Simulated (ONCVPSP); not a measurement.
**uranium (U): ONCV pseudisation with LDA (Perdew-Wang 92), scalar-relativistic reference atom.**

U (Z = 92), optimised norm-conserving Vanderbilt (ONCV), made with ONCVPSP 4.0.1 (LDA (Perdew-Wang 92), scalar-relativistic). Core [Xe] 4f14, reference 5d10 5f2.5 6s2 6p6 6d1.5 7s2. Waves: 6s+7s: rc 2.65 bohr, ncon 4, nbas 8, qcut 5.5 1/bohr, 2 projectors; 6p: rc 2.70 bohr, ncon 4, nbas 9, qcut 5.7 1/bohr, 2 projectors, debl 1.3 Ha; 5d+6d: rc 1.55 bohr, ncon 4, nbas 8, qcut 12.2 1/bohr, 3 projectors, debl 2.3 Ha; 5f: rc 1.25 bohr, ncon 4, nbas 9, qcut 9.3 1/bohr, 3 projectors, debl 0.6 Ha. Local part: polynomial inside 1.05 bohr (lpopt 5, dvloc0 0 Ha). Core correction: polynomial model core, fcfact 0.55.

All-electron outer shells of the reference configuration (LDA (PZ), scalar-relativistic, ld1.x):

| shell | level (eV) | outermost node (bohr) | outermost maximum (bohr) |
| --- | --- | --- | --- |
| 5p | -209.37 | 0.41 | 0.71 |
| 5d | -101.09 | 0.43 | 0.80 |
| 6s | -49.47 | 0.78 | 1.34 |
| 6p | -24.40 | 0.88 | 1.59 |
| 5f | -4.96 | 0.44 | 1.05 |
| 7s | -4.59 | 1.74 | 3.42 |
| 6d | -2.86 | 1.07 | 2.35 |

What the tests gave:

| Property | Result |
| --- | --- |
| Cutoffs needed | 69 Ha and 211 Ha (the cutoffs (Ha) at which the residual kinetic energy of the hardest occupied pseudo-wave falls to 1 and 0.1 mHa per electron) |
| Ghost test | ghosts flagged at negative energy: s at -310.3 eV, p at -121.4 eV; GHOST(+) flagged for f at 217.6 eV; a true bound ghost makes a file unfit for plane-wave use |
| Largest excitation error | -24 meV (all-electron minus pseudo) for 5d10 5f3 6s2 6p6 6d0 7s2, out of 4 test configurations |
| rms error of d²Exc/dni dnj | 3.56 mHa without and 1.18 mHa with the model core |

Generation and tests took about 12 s on one core of a shared server CPU.
